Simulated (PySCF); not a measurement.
# Property card for `C[N+](C)([AlH3-])CB(O)O`

C3H13AlBNO2.
SMILES with atom numbers: `[CH3:1][N+:2]([CH3:3])([AlH3-:4])[CH2:5][B:6]([OH:7])[OH:8]` (hydrogens: H9, H10, H11 on C1; H12, H13, H14 on C3; H15, H16, H17 on Al4; H18, H19 on C5; H20 on O7; H21 on O8)

Structural features include: three-coordinate boron.

From PBE0-D3(BJ)/def2-SVP geometry optimisation, gas phase (PySCF):

```yaml
Point_group: C1
Rotational_constants_A_B_C: 2.128, 1.339, 1.019 GHz
```

From PBE0/def2-SVPD ground state, ΔSCF and vertical TDDFT (core frozen in the response) (PySCF):

```yaml
Dipole_moment: 7.09 D
HOMO_energy: -6.30 eV
LUMO_energy: -0.50 eV
HOMO–LUMO_gap: 5.80 eV
Lowest_singlet_excitation: 5.05 eV (245 nm, f = 0.015)
Strongest_line_among_the_10_lowest_singlet_transitions: S5 at 6.12 eV (203 nm, f = 0.032)
Lowest_triplet_excitation_Tamm–Dancoff: 4.95 eV
Static_isotropic_polarisability: 101.2 au
Vertical_ionisation_energy: 8.23 eV
Electronic_spatial_extent_⟨r²⟩_about_the_centre_of_nuclear_charge: 1289 bohr²
```

From B3LYP/pcSseg-1 ground state and GIAO shieldings, non-relativistic (PySCF):

```yaml
13C_chemical_shifts_computed_TMS_as_zero_by_class: 47.7 (C1/C3), 47.2 (C5) ppm
1H_chemical_shifts_computed_TMS_as_zero_by_class: 4.23 (H20/H21), 4.08 (H15/H16/H17), 2.23 (H9/H10/H11/H12/H13/H14), 1.82 (H18/H19) ppm
Isotropic_shieldings_of_nuclei_other_than_C_and_H_by_class: 67 (B6), 209 (N2), 199 (O7/O8), 429 (Al4) ppm
```

Monoisotopic mass (most abundant isotopes): 133.0855 u.

A dipole of 7.09 D is allowed in C1, and pure rotational transitions are dipole-allowed. The ΔSCF ionisation energy exceeds −ε(HOMO) by 1.93 eV with PBE0. The polarisability is 15.00 Å³ as a volume (1 au = 0.148185 Å³), or 1.41 au for each of the 72 electrons. The largest Löwdin shares of the HOMO are 0.31 on Al4, 0.29 on H15, 0.18 on H17 and 0.07 on N2. The largest Löwdin shares of the LUMO are 0.35 on B6, 0.19 on O8, 0.14 on H21 and 0.06 on O7. With B = h/(8π²I), that is 505.379 GHz u Å² over I, the principal moments of inertia are 237.5, 377.3 and 496.2 u Å² (most abundant isotopes); the inertial defect Ic − Ia − Ib is -118.6 u Å² (zero for a rigid planar frame, negative otherwise).

One conformer (not necessarily the lowest) at the PBE0-D3(BJ)/def2-SVP geometry, without solvent or vibrations. NMR classes are plain means over equivalent atoms (diastereotopic ones count apart unless rotation or inversion swaps them), as if these changed places fast; in this geometry the members of some classes differ.

Conformer computed: `[CH3:1][N+:2]([CH3:3])([AlH3-:4])[CH2:5][B:6]([OH:7])[OH:8]`: C1–N2–C5–B6 159°, N2–C5–B6–O7 -16°, H–O7–B6–C5 -169°, H–O8–B6–C5 -3°.

Wall times with 21 atoms in the input: B3LYP/pcSseg-1 NMR shielding, 54 s; TDDFT PBE0/def2-SVPD, 6.3 min; PBE0-D3(BJ)/def2-SVP geometry optimisation, 6.6 min. They ran on one thread of Arm Neoverse V1. Each time covers all that its run computed. The hosts were shared with other jobs, which can slow a run.
